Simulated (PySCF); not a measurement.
Ranking problems on computed properties.

All species are isolated and taken at one optimised geometry, non-relativistic unless stated; the electronic structure was computed with PySCF and density fitting.

The conformers computed, where there is a choice (atom-mapped SMILES and torsion angles):
- `[CH2:1]=[CH:2][CH2:3][C:4](=[O:5])[OH:6]`: C1–C2–C3–C4 -115°, C2–C3–C4–O5 -75°, H–O6–C4–C3 -178°
- `[CH2:1]=[CH:2][O:3][C:4]([CH3:5])=[O:6]`: C1–C2–O3–C4 180°, C2–O3–C4–C5 180°
- `[F:1][CH:2]([F:3])[c:4]1[cH:5][cH:6][cH:7][nH:8]1`: F1–C2–C4–C5 -121°
- `[CH2:1]=[C:2]([CH:3]=[O:4])[CH2:5][OH:6]`: C1–C2–C3–O4 178°, C1–C2–C5–O6 -131°, H–O6–C5–C2 -57°
- `[CH2:1]=[CH:2][C:3](=[O:4])[O:5][CH3:6]`: C1–C2–C3–O4 0°, C2–C3–O5–C6 180°

Question: Rank by electronic spatial extent ⟨r²⟩ about the centre of nuclear charge, highest first (CAM-B3LYP/def2-SVPD at GFN2-xTB geometries).
A. `C[C@H]1CC(=O)O1`
B. `C=COC(C)=O`
C. `C#C[C+]1C=CC(=C)[C@H]1F`
D. `c1cpc(pc1F)Cl`
E. `C=CCC(=O)O`

Answer: D (1515 bohr²), C (1126 bohr²), B (657 bohr²), E (628 bohr²), A (545 bohr²).

Question: By how much do the two ends of that ranking differ?

Answer: By 970 bohr², between `Fc1ccpc(Cl)p1` and `C[C@H]1CC(=O)O1`.

Question: Rank by HOMO–LUMO gap, highest first (CAM-B3LYP/def2-SVPD at GFN2-xTB geometries).
A. `[C+]1([C@H](F)C(C=C1)=C)C#C`
B. `C[C@H]1CC(=O)O1`
C. `C=CCC(=O)O`
D. `FC1=PC(Cl)=PC=C1`

Answer: B (10.73 eV), C (9.87 eV), D (7.10 eV), A (5.73 eV).

Question: By how much do the two ends of that ranking differ?

Answer: By 5.00 eV, between `C[C@H]1CC(=O)O1` and `C#C[C+]1C=CC(=C)[C@H]1F`.

Question: Rank by smallest rotational constant, lowest first (GFN2-xTB).
A. `Fc1ccpc(Cl)p1`
B. `C=CCC(=O)O`
C. `C#C[C+]1C=CC(=C)[C@H]1F`
D. `c1c(C(F)F)[nH]cc1`
E. `C=C(C=O)CO`
F. `C=CC(=O)OC`

Answer: A (0.660 GHz), C (0.965 GHz), D (1.317 GHz), F (1.932 GHz), B (2.010 GHz), E (2.171 GHz).

Question: Rank by static isotropic polarisability, highest first (CAM-B3LYP/def2-SVPD at GFN2-xTB geometries).
A. `C[C@H]1CC(=O)O1`
B. `[C+]1(C#C)C=CC([C@H]1F)=C`
C. `C=CCC(=O)O`
D. `Fc1ccpc(Cl)p1`
E. `C=COC(C)=O`

Answer: D (109.2 au), B (104.4 au), E (57.9 au), C (56.1 au), A (52.1 au).

Question: By how much do the two ends of that ranking differ?

Answer: By 57.1 au, between `Fc1ccpc(Cl)p1` and `C[C@H]1CC(=O)O1`.

Question: Rank by dipole moment, lowest first (CAM-B3LYP/def2-SVPD at GFN2-xTB geometries).
A. `C=CCC(=O)O`
B. `C=COC(C)=O`
C. `Fc1ccpc(Cl)p1`
D. `C[C@H]1CC(=O)O1`

Answer: A (1.77 D), B (1.94 D), C (2.19 D), D (4.68 D).

Question: By how much do the two ends of that ranking differ?

Answer: By 2.91 D, between `C[C@H]1CC(=O)O1` and `C=CCC(=O)O`.

Question: Rank by lowest triplet excitation (Tamm–Dancoff), lowest first (TDA CAM-B3LYP/def2-SVPD at GFN2-xTB geometries).
A. `C#C[C+]1C=CC(=C)[C@H]1F`
B. `C[C@H]1CC(=O)O1`
C. `C=COC(C)=O`
D. `C=CCC(=O)O`
E. `Fc1ccpc(Cl)p1`

Answer: A (1.71 eV), E (2.70 eV), C (4.28 eV), D (4.46 eV), B (5.47 eV).

Question: By how much do the two ends of that ranking differ?

Answer: By 3.76 eV, between `C[C@H]1CC(=O)O1` and `C#C[C+]1C=CC(=C)[C@H]1F`.

Wall time of the runs: TDDFT B3LYP/def2-SVPD (2 runs, 12 to 13 atoms), 33 to 40 s each; TDDFT CAM-B3LYP/def2-SVPD (6 runs, 10 to 15 atoms), 26 to 95 s each. They ran on one thread of Arm Neoverse N1 or Arm Neoverse V1 (where recorded). This isn't a like-for-like benchmark. Some hosts were shared with other jobs, which can slow a run.
